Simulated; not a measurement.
Species: Tb3+. Configuration: [Xe] 4f(up 4.5, down 3.5) (fractional occupations, a model configuration).

Method: scalar-relativistic Kohn-Sham, SCAN, spin-polarised, spherical densities, finite nucleus; meta-GGA in the generalised Kohn-Sham scheme; Fermi nuclear charge, rms radius 5.06 fm; computed with a radial shooting solver on a logarithmic mesh with Libxc functionals.

Energy parts (hartree):
| part | energy |
|---|---|
| total | -11708.2401 |
| kinetic | 12600.6434 |
| electron-nucleus | -28538.8823 |
| Hartree | 4485.9759 |
| exchange-correlation | -255.9771 |

Orbitals (lengths in bohr, moments of r in powers of bohr):
orbital  occ.  eigenvalue (hartree)      <r^4>
1s up       1             -1909.484  1.064e-06
1s down     1             -1909.484  1.064e-06
2s up       1             -318.3582  0.0001681
2s down     1             -318.3575  0.0001681
2p up       3             -282.8685  0.0001263
2p down     3             -282.8680  0.0001263
3s up       1             -71.92599   0.006435
3s down     1             -71.90824   0.006431
3p up       3             -60.90227   0.006779
3p down     3             -60.88396   0.006773
3d up       5             -46.54651   0.005414
3d down     5             -46.53162   0.005407
4s up       1             -15.37243     0.1580
4s down     1             -15.33271     0.1582
4p up       3             -11.72000     0.2075
4p down     3             -11.68029     0.2079
4d up       5              -6.69625     0.3273
4d down     5              -6.65576     0.3288
5s up       1              -2.86227      5.242
5s down     1              -2.85145      5.321
5p up       3              -1.96742      9.640
5p down     3              -1.95934      9.744
4f up     4.5              -1.26705      1.976
4f down   3.5              -1.22785      2.080

The highest occupied level is 4f down at -33.411 eV. The electron density at the nucleus is 7.2e+05 e/bohr^3 (large components only). The spin density at the nucleus is 1.257 e/bohr^3 (1s 0.007, 2s -0.262, 3s -3.689, 4s 1.360, 5s 3.840). Summed over all electrons, <r^2> = 34.60 bohr^2, which gives a Langevin (diamagnetic) susceptibility term of -27.4 x 10^-6 cm^3/mol.

Timing: the calculation behind this took 0.18 s (wall time) on one thread (processor not recorded).
